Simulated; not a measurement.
One change: `B[SiH](C)BF` becomes `B[SiH](C)S`.

PBE0-D4/def2-TZVP geometries, multiplicity 1. Each molecule was computed in one conformer, which needn't be the lowest.

| property | `B[SiH](C)BF` |
| --- | --- |
| size of the dipole moment (ωB97M-V/def2-TZVPP) / D | 0.74 |
| HOMO energy (PBE0/def2-TZVPP) / eV | -7.57 |
| LUMO energy (PBE/def2-TZVPP) / eV | -3.54 |
| HOMO–LUMO gap (PBE/def2-TZVPP) / eV | 2.85 |
| HOMO–LUMO gap (B3LYP/def2-TZVPP) / eV | 4.58 |
| size of the dipole moment (PBE/def2-TZVPP) / D | 0.70 |

Question: What does the change do to each property? (Estimate.)

Answer: The calculation gave: 
```csv
property,`B[SiH](C)S`,shift
size of the dipole moment (ωB97M-V/def2-TZVPP) / D,1.58,0.84
HOMO energy (PBE0/def2-TZVPP) / eV,-7.23,0.34
LUMO energy (PBE/def2-TZVPP) / eV,-3.50,0.04
HOMO–LUMO gap (PBE/def2-TZVPP) / eV,2.52,-0.33
HOMO–LUMO gap (B3LYP/def2-TZVPP) / eV,4.29,-0.29
size of the dipole moment (PBE/def2-TZVPP) / D,1.61,0.91
```

With PBE0 the HOMO rises by 0.34 eV and the LUMO rises by 0.13 eV, so the gap narrows by about 0.21 eV. PBE moves the HOMO by 0.37 eV and ωB97M-V by 0.25 eV. Dipoles are sizes alone; their direction can turn.

B3LYP here is the variant with VWN-RPA as its local correlation; programs differ in this.

Wall-clock times of runs on species here (11 to 12 atoms): PBE0-D4/def2-TZVPP single point (2 runs), 3.4 to 8.5 s each on 2 to 4 threads; PBE0-D4/def2-TZVP vibrational analysis, 5.8 min on 2 threads. They ran on Arm Neoverse N1 or Arm Neoverse V1. The hosts were shared, so the times are rough. The program was a development build.
